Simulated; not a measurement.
`CC[O][Sn]([CH3])([Cl])[Cl]` → `[CH3][Sn]([OH])([Cl])[Cl]` + `C=C` at 600 K and 1 bar (alkene loss).

Calculated with an electronic-structure code (gas phase, PBE0-D4/def2-TZVP geometries, no zero-point term in ΔE). CCSD(T)/CBS is the MP2 limit (def2-TZVPP, def2-QZVPP) plus CCSD(T) − MP2 in def2-TZVPP, frozen cores. This one scheme is used for every species. def2 core potentials past Kr. For Sn outer-core shells are correlated without core-valence functions, which leaves a few kJ/mol of doubt a bond. Each species was taken in one conformer, which may not be the lowest.

| species | CCSD(T)/CBS energy (Eh) | H − E (kJ/mol) | S (J/(mol·K)) |
| --- | --- | --- | --- |
| `CC[O][Sn]([CH3])([Cl])[Cl]` | -1327.85357 | 377.3 | 603.1 |
| `[CH3][Sn]([OH])([Cl])[Cl]` | -1249.34724 | 203.4 | 503.0 |
| `C=C` | -78.48111 | 161.6 | 257.2 |

H − E and S are ideal-gas, rigid-rotor, harmonic terms from PBE0-D4/def2-TZVP, for one conformer and one mirror image of each species. 1 Eh = 2625.50 kJ/mol, R = 8.31446 J/(mol·K).

**Question.** By hand: ΔE, ΔH, ΔS and ΔG.

**Answer.** ΔE = (-1249.34724) + (-78.48111) − (-1327.85357) = 0.02522 Eh = 66.2 kJ/mol. Δ(H − E) = 203.4 + 161.6 − 377.3 = -12.3, so ΔH = 53.9 kJ/mol. ΔS = 503.0 + 257.2 − 603.1 = 157.1 J/(mol·K). ΔG = 53.9 − 600 × (157.1)/1000 = -40.4 kJ/mol.

**Question.** By hand: the equilibrium constant, and the temperature at which ΔG would vanish if ΔH and ΔS stayed fixed.

**Answer.** log₁₀ K = −ΔG/(RT ln 10) = 3.5. ΔG = 0 at ΔH/ΔS = 343 K.

The number of gas molecules changes by +1, which sets the sign of ΔS. A doubt of 5 kJ/mol in ΔE shifts log₁₀ K by 0.4 here. Other conformers and mirror images would add mixing entropy, several J/(mol·K) or more a flexible species. Modes under 60 cm⁻¹, often nearly free rotors, make the harmonic entropy too high. These are equilibria of isolated gas molecules and say nothing of rates. Largest T1 diagnostic: 0.012 (customary marks: 0.02 for closed shells, 0.045 for open ones).

Wall-clock times of runs on species here (6 to 15 atoms): PBE0-D4/def2-TZVPP single point (3 runs), 0.5 to 4.4 s each on 2 to 4 threads, plus one NVIDIA H100 GPU for one of the runs; PBE0-D4/def2-TZVP vibrational analysis (3 runs), 12 s to 2.9 min each on 2 to 4 threads, plus one NVIDIA H100 GPU for one of the runs. The processor was AMD EPYC 7R13 (where recorded). Some hosts and some GPUs were shared, and the program was a development build.
